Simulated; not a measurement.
`[CH3][SnH2][SiH3]` + `O/C=C\F` → `[CH3][SnH2][SiH2]O` + `C=CF`  (formal exchange of groups at the Si–H bond)

Computed with an electronic-structure code on PBE0-D4/def2-TZVP structures; ΔE is electronic, products minus reactants. CCSD(T)/CBS is the MP2 limit (def2-TZVPP, def2-QZVPP) plus CCSD(T) − MP2 in def2-TZVPP, frozen cores. Functionals use def2-TZVPP. B3LYP here is the variant with VWN-RPA as its local correlation; programs differ in this. Elements past krypton have def2 core potentials. For Sn outer-core shells are correlated without core-valence functions, which leaves a few kJ/mol of doubt a bond. One conformer a species, not always the lowest.

| level | ΔE (kJ/mol) | difference from CCSD(T)/CBS |
| --- | --- | --- |
| PBE-D4 | -126.8 | 20.2 |
| r2SCAN-D4 | -138.0 | 9.0 |
| PBE0-D4 | -131.9 | 15.1 |
| B3LYP-D4 | -140.1 | 6.9 |
| ωB97X-V | -137.1 | 9.9 |
| ωB97M-V | -141.9 | 5.1 |
| B2PLYP | -144.7 | 2.3 |
| PBE | -126.3 | 20.7 |
| r2SCAN | -137.8 | 9.2 |
| PBE0 | -131.5 | 15.5 |
| B3LYP | -139.4 | 7.6 |
| HF/def2-TZVPP | -149.9 | -2.9 |
| MP2/def2-TZVPP | -151.5 | -4.5 |
| SCS-MP2/def2-TZVPP | -149.6 | -2.6 |
| CCSD/def2-TZVPP | -145.1 | 1.9 |
| CCSD(T)/def2-TZVPP | -143.2 | 3.8 |
| HF/def2-QZVPP | -150.8 | -3.8 |
| MP2/def2-QZVPP | -153.9 | -6.9 |
| SCS-MP2/def2-QZVPP | -152.2 | -5.2 |
| HF/CBS(def2) | -150.9 | -3.9 |
| MP2/CBS(def2) | -155.3 | -8.3 |
| CCSD/CBS(def2) | -148.9 | -1.9 |
| CCSD(T)/CBS | -147.0 | 0 |

Largest T1 diagnostic among the species: 0.013.

From PBE to PBE0 (25 % exact exchange), in def2-TZVPP and without D4, ΔE moves by −5.1 kJ/mol.

CCSD(T)/CBS has its own doubt, a few kJ/mol and more with outer-core shells, so smaller differences from it don't rank the levels.

Wall times of runs on species here (6 to 12 atoms): PBE-D4/def2-TZVPP single point (4 runs), 1.1 to 2.8 s each; B3LYP-D4/def2-TZVPP single point (4 runs), 1.4 to 5.5 s each; wB97X-V/def2-TZVPP single point (4 runs), 3.3 to 9.5 s each; wB97M-V/def2-TZVPP single point (4 runs), 4.1 to 14 s each; PBE0-D4/def2-TZVP relaxation (4 runs), 8 to 42 s each; CCSD(T)/def2-TZVPP single point (4 runs), 9 s to 4.3 min each. They ran on 2 to 4 threads of Arm Neoverse V1 (where recorded). Some hosts were shared, and the program was a development build.
